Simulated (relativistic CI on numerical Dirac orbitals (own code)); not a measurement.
**Pa63+: q coefficients and field-shift factors**

These numbers are calculated, not measured: Dirac-Coulomb-Breit CI, separate exchange-only KLI orbitals for each configuration, derivatives by finite differences, unscaled Slater integrals, QED left out (own radial code, finite nucleus).

CI space (outside the closed core [Ne] 3s2): 3p6.3d10, 3p6.3d9.4s, 3p6.3d9.4p, 3p6.3d9.4d, 3p5.3d10.4s, 3p6.3d9.4f, 3p5.3d10.4p, 3p6.3d8.4s2. Levels of other configurations are missing.

With x = (α/α₀)² − 1 an excitation energy changes as ω = ω₀ + qx; K = 2q/ω₀ is the relative enhancement. Terms are leading LS components, so labels can repeat. The field-shift factor is F = δν/δ⟨r²⟩ for the transition from the lowest level.

Lowest level 3p6.3d10 1S_0.

```csv
Level,ω₀ (cm⁻¹),q (cm⁻¹),K,F (GHz/fm²)
3p6.3d9.4s 3D_3,21134956,-4.847e+06,-0.459,14300
3p6.3d9.4s 1D_2,21156484,-4.841e+06,-0.458,14300
3p6.3d9.4p 3P°_2,22302825,-4.526e+06,-0.406,2150
3p6.3d9.4p 3F°_3,22314287,-4.529e+06,-0.406,2130
3p6.3d9.4s 3D_1,22580385,-3.363e+06,-0.298,14400
3p6.3d9.4s 3D_2,22592877,-3.363e+06,-0.298,14400
3p6.3d9.4p 3F°_2,23746098,-3.05e+06,-0.257,2230
3p6.3d9.4p 3D°_1,23785983,-3.037e+06,-0.255,2230
3p6.3d9.4p 3F°_4,24793084,-1.101e+06,-0.0888,624
3p6.3d9.4p 1D°_2,24810435,-1.106e+06,-0.0892,671
3p6.3d9.4p 1P°_1,24823152,-1.105e+06,-0.0891,687
3p6.3d9.4p 3D°_3,24848224,-1.096e+06,-0.0882,625
3p6.3d9.4p 3P°_0,26204856,390200,0.0298,731
```

At this charge energies of transitions that change n are usually good to better than 1 %, and those within a shell (Δn = 0) to a few per cent.
